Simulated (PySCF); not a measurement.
**How methods differ on the ionisation energy of U(64+)**

U(64+) [Ar] 3d10 (1S) → U(65+) [Ar] 3d9 (2D), as a difference of total energies. All numbers are calculated (PySCF 2.14, scalar relativity by spin-free X2C-1e, in an even-tempered Gaussian basis (17 s from 19 bohr⁻², ratio 2.5; 13 p from 25 bohr⁻², ratio 2.5; 7 d from 25 bohr⁻², ratio 2.5; 4 f from 100 bohr⁻², ratio 2.7; 3 g from 150 bohr⁻², ratio 2.7)). Correlated levels: outer shells: [Ne] frozen; virtual orbitals above 40 to 60 times the deepest correlated orbital energy dropped. The calculations carry no spin-orbit coupling.

```tsv
method	ionisation energy (eV)
UHF	7474.3
MP2 (outer shells)	7476.0
SCS-MP2 (outer shells)	7475.7
CCSD (outer shells)	7475.9
CCSD(T) (outer shells)	7475.9
```

Breit and QED terms and the two-electron picture change are absent.

The reference lies between the lowest fine-structure levels, while these numbers refer to the centres of the terms.

For comparison: 7393 ± 24 eV (theoretical estimate listed by NIST; NIST Atomic Spectra Database, ionization energies).
